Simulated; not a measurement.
CH₃, charge +1, singlet, geometry from GFN2-xTB (a state made from the parent by changing its charge). Base run: CCSD(T)/6-31G.

Here is a job for the program.
Input:
```yaml
crystal:
  periodic: [false, false, false]
  atoms:
    - {symbol: C, position_ang: [0.00000000, 0.00000000, 0.00000000]}
    - {symbol: H, position_ang: [-0.02919909, 1.10223453, -0.00753304]}
    - {symbol: H, position_ang: [0.96917603, -0.52580274, 0.00772045]}
    - {symbol: H, position_ang: [-0.93997694, -0.57643180, -0.00018741]}
basis:
  gaussian:
    orbitals: 6-31G
total_charge: 1
magnetization: {spin_polarized: false}
correlation: {method: ccsd_t}
```

The base run was repeated with changes; each row names its change, and settings that it needs were set with it.

```csv
change,ΔE vs base (mEh),MP2 correlation (Eh),CC correlation without the perturbative part (Eh),basis functions
base,0.000,-0.06610,-0.08388,15
accuracy = high,0.003,-0.06611,-0.08388,15
electrons = outside_noble_gas,0.000,-0.06610,-0.08388,15
method = bccd,0.855,-0.06610,-0.08389,15
method = ccsd,0.865,-0.06610,-0.08388,15
reference functional = pbe0,0.412,-,-0.08462,15
method = mp2,___,-0.06610,-,15
method = rpa,___,-,-,15
electrons = all,___,___,___,15
diis_vectors = 2,0.000,-0.06610,-0.08388,15
```

**Question.** What belongs in the gaps?

**Answer.** 
- method = mp2, ΔE vs base (mEh): 18.641
- method = rpa, ΔE vs base (mEh): -7.829
- electrons = all, ΔE vs base (mEh): -1.106
- electrons = all, MP2 correlation (Eh): -0.06728
- electrons = all, CC correlation without the perturbative part (Eh): -0.08496
